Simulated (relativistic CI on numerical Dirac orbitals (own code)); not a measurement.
**Radial parameters of Cm⁷⁸⁺**

These numbers are calculated, not measured: Dirac-Coulomb-Breit CI, orbitals from a KLI potential per configuration, a model potential for QED, unscaled Slater integrals (own radial code, finite nucleus).

Slater integrals F^k, G^k are unscaled and averaged over j, outside the closed core [Ne]; ζ comes from projecting the Hamiltonian with its Breit term on Σ l·s of the shell.

- 3s²3p⁵3d: ζ(3p) = 6.7797e+06, F^2(3p,3d) = 736360, G^1(3p,3d) = 771320, G^3(3p,3d) = 517200, ζ(3d) = 840900 cm⁻¹; <r>(3p) = 0.1323, <r^2>(3p) = 0.02045, <r>(3d) = 0.1198, <r^2>(3d) = 0.01658 (bohr units).
- 3s3p⁶3d: G^2(3s,3d) = 626890, ζ(3d) = 843870 cm⁻¹; <r>(3s) = 0.1307, <r^2>(3s) = 0.01967, <r>(3d) = 0.1198, <r^2>(3d) = 0.01659 (bohr units).
- 3s²3p⁵4s: ζ(3p) = 6.8219e+06, G^1(3p,4s) = 105120 cm⁻¹; <r>(3p) = 0.1319, <r^2>(3p) = 0.02033, <r>(4s) = 0.2479, <r^2>(4s) = 0.06957 (bohr units).

Averages of the first 10 configurations, taken without configuration mixing, which lowers the lowest level and can move excited configurations by several eV; other configurations of the list can lie among them:

```
Configuration  Parity  States  Average energy above the lowest level (eV)
       3s²3p⁶    even       1                                         0.7
     3s²3p⁵3d     odd      60                                       936.3
      3s3p⁶3d    even      20                                      2111.7
     3s²3p⁵4s     odd      12                                      4709.7
     3s²3p⁵4p    even      36                                      5167.1
     3s²3p⁵4d     odd      60                                      5551.8
     3s²3p⁵4f    even      84                                      5748.5
      3s3p⁶4s    even       4                                      5890.6
       3p⁶3d²    even      45                                      4239.1
       3p⁵3d³     odd     720                                      5170.5
```

The run behind this took 1.8 s of wall time on one thread of Arm Neoverse V1. The host was shared with other jobs, which can slow a run.
